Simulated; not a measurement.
All-electron atom: Pm in [Xe] 4f6 6p1 (not the ground configuration).

All-electron calculation, scalar-relativistic Kohn-Sham, SCAN, spin-polarised, spherical densities, finite nucleus; open shells are filled with parallel spins first (spin-orbit coupling, left out, can overturn this in heavy ions); meta-GGA in the generalised Kohn-Sham scheme; Fermi nuclear charge, rms radius 4.962 fm. Program: a radial shooting solver on a logarithmic mesh with Libxc functionals.

Energy parts (eV):
part                      energy
total                 -272703.34
kinetic                290847.34
electron-nucleus      -663291.97
Hartree                106006.46
exchange-correlation    -6265.17

Orbitals (lengths in bohr, moments of r in powers of bohr; <r^-3> diverges for s and p1/2; r(max) is where P^2 peaks):
orbital  occ.  eigenvalue (eV)   r(max)      <r^2>  <r^-3>
1s up       1        -45083.25  0.01479  0.0007319       -
1s down     1        -45083.24  0.01479  0.0007319       -
2s up       1        -7346.724  0.08371    0.01155       -
2s down     1        -7346.676  0.08370    0.01155       -
2p up       3        -6556.274  0.06763   0.009262    9581
2p down     3        -6556.241  0.06763   0.009261    9581
3s up       1        -1607.328   0.2382    0.07732       -
3s down     1        -1605.479   0.2381    0.07719       -
3p up       3        -1357.247   0.2336    0.07752    1969
3p down     3        -1355.344   0.2334    0.07736    1974
3d up       5        -1014.885   0.1921    0.06578   267.1
3d down     5        -1013.329   0.1920    0.06559   267.8
4s up       1        -320.9041   0.5527     0.3972       -
4s down     1        -316.1115   0.5522     0.3972       -
4p up       3        -238.5487   0.5767     0.4492   426.2
4p down     3        -233.6439   0.5762     0.4493   425.8
4d up       5        -122.1393   0.6036     0.5539   47.95
4d down     5        -116.9670   0.6030     0.5556   47.89
5s up       1         -40.8281    1.285      2.363       -
5s down     1         -38.8904    1.314      2.497       -
5p up       3         -21.6130    1.475      3.398   54.32
5p down     3         -20.1293    1.499      3.516   50.39
6p up       1          -1.6742    5.546      48.01   2.503
4f up       6          -0.0505   0.6433      3.797   4.924

The highest occupied level is 4f up at -0.050 eV. The electron density at the nucleus is 5.136e+05 e/bohr^3 (large components only). The density falls to 0.001 e/bohr^3 at r = 4.48 bohr.

Time and hardware: the run behind this needed 0.54 s of wall time on one thread (processor not recorded).
